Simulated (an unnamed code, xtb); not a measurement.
One start, two levels: SnBr3 (intended: SMILES [Br][Sn]([Br])[Br]), bond Sn1-Br3 stretched by 0.5 A.

```xyz
4

Sn     0.0174     0.2488     0.7925
Br     1.5978    -1.8172     0.4925
Br    -2.6566    -0.5513    -0.5709
Br     1.0414     2.1198    -0.7142
```
Charge 0, spin multiplicity 2.

With GFN2-xTB (xtb) the first stationary point (minimum) lies 6.23 kcal/mol below the start; the intended bonds are there; point group C3v.

Q: What does PBE0/def2-TZVP with def2 ECPs, unrestricted in the unnamed code give from the same start?

A: The same connectivity: the first stationary point (minimum) lies 23.1 kcal/mol below the start; the intended bonds are there; point group C3v.
Bond lengths (Å): Sn1–Br2 2.493, Sn1–Br3 2.493, Sn1–Br4 2.493; angles (°): Br2–Sn1–Br3 108.6, Br2–Sn1–Br4 108.6, Br3–Sn1–Br4 108.6. Spin–orbit coupling is left out, which matters for heavy atoms.
GFN2-xTB: This xTB method has no spin polarisation; the multiplicity only sets the occupations.
PBE0: <S²> = 0.75. Bonds are judged by distance (1.2 times the sum of covalent radii, 1.32 for bridging hydrogen, 1.5 where pieces are held stiffly; atoms across a flat four-ring of two O, N, S or halogen bridges, and doubly bridged s-block atoms, are not joined).
